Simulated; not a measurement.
The numbers below are computed, except where a source is named.
Q: These are the eigenvalues of the occupied orbitals of an atom or ion with whole-number occupations (hartree). Code: a radial shooting solver on a logarithmic mesh with Libxc functionals. Model: Dirac Kohn-Sham, OLYP, spin-unpolarised, spherical densities, finite nucleus; Fermi nuclear charge, rms radius of each element as measured or else 0.836 A^(1/3) + 0.57 fm.

1s1/2: -5773.515
2s1/2: -1133.103
2p1/2: -1099.696
2p3/2: -835.4905
3s1/2: -296.8748
3p1/2: -281.0305
3p3/2: -218.2259
3d3/2: -193.3914
3d5/2: -181.7117
4s1/2: -80.87578
4p1/2: -73.35870
4p3/2: -55.99755
4d3/2: -44.19766
4d5/2: -41.19028
4f5/2: -25.63047
4f7/2: -24.77491
5s1/2: -19.12970
5p1/2: -15.93041
5p3/2: -11.26828
5d3/2: -6.59748
5d5/2: -5.91597
6s1/2: -2.80297
6p1/2: -1.80530
6p3/2: -1.05086
5f5/2: -0.68290
5f7/2: -0.57253
7s1/2: -0.19502
6d3/2: -0.08043

Which element is it, and in what charge state? The configuration may be excited. Open shells, if any, fill j = l - 1/2 first.

A: Z = 104, rutherfordium, charge 0: Rf in [Rn] 5f14 6d2 7s2. The list shows which subshells hold electrons but not how many an open one holds; the 1s level, -5773.5 hartree, gives Z - s = 107.5 by -(Z - s)^2/2, which with screening and relativity narrows Z to a few neighbours, and the depths of the outer levels then fix element, charge and occupations together.

Time and hardware: the calculation behind this took 0.31 s of wall time on one thread of Arm Neoverse N1. The host was shared with other jobs, which can slow a run.
